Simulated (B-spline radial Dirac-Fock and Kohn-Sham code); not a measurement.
Db⁴⁺: N5-O23O23 lines in intermediate coupling

System: the Db⁴⁺ ion in the configuration [Rn] 5f14 6d1 (predicted ground configuration).

The run's input, task.json:

```json
{"items": [{
  "Z": 105,
  "q": 4,
  "cfg": [[1, 0, 2], [2, 0, 2], [2, 1, 6], [3, 0, 2], [3, 1, 6], [3, 2, 10], [4, 0, 2], [4, 1, 6], [4, 2, 10], [4, 3, 14], [5, 0, 2], [5, 1, 6], [5, 2, 10], [5, 3, 14], [6, 0, 2], [6, 1, 6], [6, 2, 1]],
  "A": 268,
  "rrms": 5.9599,
  "do": ["binding", "quiet", "double"]
}]}
```

Run with: `python xray_run.py task.json out`

Level of theory: Dirac-Fock (average of configuration) total-energy differences with a finite nucleus, the Breit interaction including its frequency dependence, and self-energy and vacuum-polarisation corrections; a radial B-spline solver. The two-hole levels come from diagonalising the Coulomb interaction among the jj configurations; intensities are independent-particle Coulomb rates. Kinetic energies are from the vacuum level. Correlation and solid-state effects are left out. Open outer shells are spectators and are not coupled to the holes.

| kinetic energy (eV) | J | leading jj holes (weight) | leading LS term (weight) | intensity (%) |
| --- | --- | --- | --- | --- |
| 170.9 | 0 | O2O2 (1.00) | ³P0 (0.65) | 9.2 |
| 306.3 | 2 | O2O3 (1.00) | ¹D2 (0.68) | 67.5 |
| 309.6 | 1 | O2O3 (1.00) | ³P1 (1.00) | 3.2 |
| 435.3 | 0 | O3O3 (1.00) | ¹S0 (0.65) | 2.3 |
| 442.1 | 2 | O3O3 (1.00) | ³P2 (0.68) | 17.8 |

The strongest line, by its leading LS label ¹D2, lies at 306.3 eV. The mean weight of the leading component is 1.00 in jj and 0.73 in LS coupling, so jj labels describe these levels better.

Values without a named source are computed, but for edge energies of neutral atoms, which are taken from tables.
